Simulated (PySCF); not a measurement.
## Radial density of U²⁺ (uranium, charge +2)

MN15, [Rn] 5f4, one real determinant. Calculation: PySCF 2.14, in ANO-RCC-VTZP (9s8p6d4f2g1h, 120 functions); the spin-free X2C one-electron Hamiltonian (Gaussian nucleus).

```tsv
r (bohr)	4πr²ρ (e/bohr)	4πr²(ρα − ρβ)
0.0111	130.1	0.0001
0.0187	116.8	0.0002
0.0315	163.2	-0.0007
0.0529	167.2	-0.0029
0.0891	151.1	0.0373
0.150	148.9	0.3338
0.252	116.7	0.6189
0.424	73.43	0.0106
0.713	37.29	1.5038
1.20	15.11	2.9122
2.02	5.601	1.1877
3.39	0.4188	0.1394
5.71	0.003832	0.0033
9.60	2.768e-05	0.0000
```

Densities and radii are taken from the X2C orbitals without a picture-change correction, which distorts them close to the nucleus.

⟨L²⟩ = 34.01 against 42 for a pure I term, so this real determinant mixes terms. Spin-orbit coupling, absent here, splits the open shell strongly.

Question: Where is the radial spin density 4πr²(ρα − ρβ) most negative, and why is it negative at all?

Answer: Around r = 0.0529 bohr, down to -0.0029 e/bohr: exchange with the open shell polarises the paired shells in an unrestricted calculation.
